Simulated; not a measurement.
Results of a calculation; reference values are marked as such.
U+, 91 electrons, occupied as [Rn] 5f2 7s2 7p1 (not the ground configuration).

Code: a radial shooting solver on a logarithmic mesh with Libxc functionals. Model: Dirac Kohn-Sham, PBE, spin-unpolarised, spherical densities, finite nucleus; open shells fill j = l - 1/2 first; Fermi nuclear charge, rms radius 5.8571 fm.

Energy parts (hartree):
part                       energy
total                 -28064.4710
kinetic                34316.4194
electron-nucleus      -72327.5079
Hartree                10424.4178
exchange-correlation    -477.8002

Orbitals (lengths in bohr, moments of r in powers of bohr; <r^-3> diverges for s and p1/2; r(max) is where P^2 peaks; r(90%) holds 90 % of the orbital's charge):
orbital,occ.,eigenvalue (hartree),r(90%),r(max),<r^-3>,<r^4>
1s1/2,2,-4250.411,0.0253,0.008131,-,1.964e-07
2s1/2,2,-794.3172,0.0895,0.04858,-,0.00002664
2p1/2,2,-766.7833,0.0775,0.03464,-,0.00001521
2p3/2,4,-626.1584,0.0910,0.04357,35330,0.00002872
3s1/2,2,-200.9195,0.217,0.1371,-,0.0009473
3p1/2,2,-188.2126,0.209,0.1268,-,0.0008021
3p3/2,4,-155.8145,0.235,0.1446,8763,0.001275
3d3/2,4,-135.3798,0.210,0.1112,1559,0.0008071
3d5/2,6,-128.8042,0.217,0.1159,1200,0.0009217
4s1/2,2,-51.58763,0.459,0.3051,-,0.01924
4p1/2,2,-45.82600,0.462,0.3009,-,0.01957
4p3/2,4,-37.37981,0.513,0.3354,2311,0.02983
4d3/2,4,-28.12038,0.521,0.3232,385.5,0.03136
4d5/2,6,-26.56630,0.536,0.3331,288.7,0.03524
4f5/2,6,-14.40204,0.546,0.2834,71.17,0.03774
4f7/2,8,-13.99717,0.554,0.2878,66.61,0.03995
5s1/2,2,-11.86583,0.943,0.6345,-,0.3487
5p1/2,2,-9.62387,0.989,0.6528,-,0.4188
5p3/2,4,-7.62478,1.10,0.7244,545.1,0.6427
5d3/2,4,-4.32194,1.26,0.7832,75.21,1.090
5d5/2,6,-4.02399,1.30,0.8066,55.60,1.238
5f5/2,2,-0.61145,2.15,1.037,6.400,9.856
5f7/2,0,-0.57693,2.20,1.056,5.862,10.95
6s1/2,2,-2.21586,2.06,1.344,-,7.888
6p1/2,2,-1.54963,2.30,1.460,-,12.33
6p3/2,4,-1.19814,2.61,1.641,93.09,20.46
7s1/2,2,-0.42707,4.97,3.167,-,265.6
7p1/2,1,-0.28646,5.95,3.714,-,540.5
7p3/2,0,-0.24029,6.65,4.160,12.58,843.1

The highest occupied level is 7p1/2 at -7.795 eV. The configuration is held as typed, so some empty levels lie below it. The electron density at the nucleus is 6.135e+06 e/bohr^3. Summed over all electrons, <r^2> = 94.96 bohr^2, which gives a Langevin (diamagnetic) susceptibility term of -75.2 x 10^-6 cm^3/mol. The density falls to 0.001 e/bohr^3 at r = 5.26 bohr.

Cost: the calculation behind this took 0.22 s of wall time on one thread (processor not recorded).
